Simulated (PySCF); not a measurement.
The complex [V(NCO)4]- (charge -1) contains V(III), shell d2. The structure is a PBE0-D3(BJ)/def2-SVP geometry optimised for multiplicity 3; coordination tetrahedral, point group Td, metal–donor distances 1.91 Å.

Method (PySCF 2.14, density fitting): CASSCF(2,5) with orbitals averaged over all microstates of the shell, strongly contracted NEVPT2 on the averaged canonical orbitals; basis x2c-TZVPall on the metal, x2c-SVPall elsewhere; spin-free X2C; IEF-PCM dichloromethane; spin-orbit coupling by state interaction with the mean-field operator over all roots.

CASSCF energies above the lowest CASSCF root:

```json
{"state": "3A2", "CASSCF / cm⁻¹": "0"}
{"state": "3T2", "CASSCF / cm⁻¹": "8130"}
{"state": "3T1", "CASSCF / cm⁻¹": "13440"}
{"state": "1E", "CASSCF / cm⁻¹": "13636"}
{"state": "1T2", "CASSCF / cm⁻¹": "21264"}
{"state": "1A1", "CASSCF / cm⁻¹": "22433"}
{"state": "3T1", "CASSCF / cm⁻¹": "23879"}
{"state": "1T1", "CASSCF / cm⁻¹": "25346"}
{"state": "1E", "CASSCF / cm⁻¹": "30379"}
{"state": "1T2", "CASSCF / cm⁻¹": "32173"}
{"state": "1A1", "CASSCF / cm⁻¹": "54819"}
```

**Question.** How does dynamic correlation (SC-NEVPT2) move these states?

**Answer.** 
| state | NEVPT2 / cm⁻¹ | shift / cm⁻¹ |
| --- | --- | --- |
| 3A2 | 0 | 0 |
| 3T2 | 8472 | +343 |
| 3T1 | 13716 | +277 |
| 1E | 11499 | -2137 |
| 1T2 | 19522 | -1742 |
| 1A1 | 19709 | -2725 |
| 3T1 | 21589 | -2290 |
| 1T1 | 23277 | -2069 |
| 1E | 28857 | -1522 |
| 1T2 | 30357 | -1816 |
| 1A1 | 46771 | -8048 |

NEVPT2 on the d shell alone tends to put d–d bands too high for such charged or covalently bound ions.

Run time: the PySCF run behind this (13 atoms in its input) took 28 s (wall time) on one thread of Intel Xeon Platinum 8488C, with a peak memory of 0.73 GiB. The host was shared with other jobs, which can slow a run.
